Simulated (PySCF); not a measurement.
A made-up structure of CHBSSe, closed shell:

```xyz
5
angstrom
Se -1.8446 -1.0302 1.0677
C -0.5586 -0.2523 0.1880
B 0.8044 0.2735 -0.0782
S -0.3262 0.5340 -1.4114
H -2.7150 -1.4552 2.2262
```

It is relaxed with PBE-D4/def2-SVP and then PBE0-D4/def2-TZVP (PySCF 2.14 with density fitting (its default auxiliary sets; JK sets also for MP2 and CCSD(T))). Atoms count as bonded within 1.22 times the sum of their covalent radii (H–H: 0.88 Å). The end point is not checked to be a true minimum.

**Question.** Does its bonding change? (Judge from chemistry; the calculation decides.)

**Answer.** Computed: No: no bond forms or breaks.

Where it ends: The first stage lowers the energy by 2.72 eV in 20 steps. It ends as CHBSSe ([SeH][C]1[B][S]1):
```tsv
atom	x (Å)	y (Å)	z (Å)
Se1	-2.0445	-1.4136	0.8364
C2	-0.8622	-0.2562	0.0895
B3	0.3715	0.7064	0.2540
S4	-0.6544	0.3078	-1.4339
H5	-1.4621	-1.2890	2.1879
```

Labels in which every atom is bracketed show which atoms are joined, not bond orders.

For scale, one of the runs: PBE0-D4/def2-TZVP relaxation, 153 basis functions, launched by `OMP_NUM_THREADS=2 python run.py`. Time: 110 s of wall clock on 2 CPU threads of an Arm Neoverse V1; the host was shared. Peak host memory: 1.4 GiB.
